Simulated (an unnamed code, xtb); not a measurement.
**Two structures of B2BrGeH**

We compare X, a singlet given by its coordinates, with Y, `Br[B]1[BH][Ge]1`, a triplet. Both are isolated molecules in the gas phase, relaxed with PBE0-D3(BJ)/def2-SVP.

X (Å):

```yaml
atoms:
  - { symbol: B, position_ang: [0.0813, 1.2081, -0.4437] }
  - { symbol: B, position_ang: [-1.0602, 0.2458, -0.5094] }
  - { symbol: Br, position_ang: [-1.8520, -1.4552, -0.3126] }
  - { symbol: Ge, position_ang: [0.8642, -0.5782, 0.1764] }
  - { symbol: H, position_ang: [0.8755, 2.1039, -0.4517] }
```

Close contacts (Å): B1–B2 1.49, B1–Ge4 2.05, B2–Br3 1.89, B2–Ge4 2.20, Br3–Ge4 2.90, B1–H5 1.20.

Y (Å):

```xyz
5

B    -0.7970    1.4801    0.0951
B    -0.3086    1.2869    1.5825
Br   -1.8059    2.2659   -1.2740
Ge    0.6100   -0.0070    0.2898
H    -0.1792    1.4160    2.7661
```

Question: Estimate which is lower in electronic energy at CCSD(T)/def2-TZVP, and by roughly how much.

Answer: The CCSD(T)/def2-TZVP calculation puts structure X lower, by 0.585 eV.

The same difference at several levels:

| level | geometry | E(Y) − E(X) (eV) | departure from the last row (eV) | job, with rough time for the two |
| --- | --- | --- | --- | --- |
| HF/STO-3G | GFN2-xTB | −0.538 | −1.123 | single point, 2 s |
| r2SCAN-D4/def2-SVP | GFN2-xTB | +0.244 | −0.341 | single point, 2.6 s |
| PBE0-D3(BJ)/def2-SVP | PBE0-D3(BJ)/def2-SVP | +0.391 | −0.194 | optimisation, 26 s |
| HF/def2-TZVP | PBE0-D3(BJ)/def2-SVP | −0.102 | −0.687 | part of the CCSD(T) run |
| MP2/def2-TZVP | PBE0-D3(BJ)/def2-SVP | +0.674 | +0.089 | part of the CCSD(T) run |
| CCSD(T)/def2-TZVP | PBE0-D3(BJ)/def2-SVP | +0.585 |  | single point, 2 min |

HF/STO-3G, HF/def2-TZVP put the two in the other order. The largest departure from CCSD(T)/def2-TZVP is that of HF/STO-3G, 1.123 eV. At CCSD(T)/def2-TZVP a singlet with the links of Y lies below this triplet.

With harmonic frequencies from PBE0-D3(BJ)/def2-SVP (ideal gas, rigid rotor, one conformer each, 298.15 K, 1 atm): on the last row, ΔE + ΔZPE = +0.576, ΔH = +0.577, ΔG = +0.545 eV.

Open shells are spin-unrestricted, with notable spin contamination under HF/STO-3G. The correlated steps freeze 20 core orbitals; the filled d shell of Br and Ge is correlated, in a basis made for valence electrons. ΔG holds the spin degeneracy. Run with the unnamed code, xtb 6.7.1; the last row on 2 threads of Intel(R) Xeon(R) 6975P-C (Granite Rapids) on a shared host.
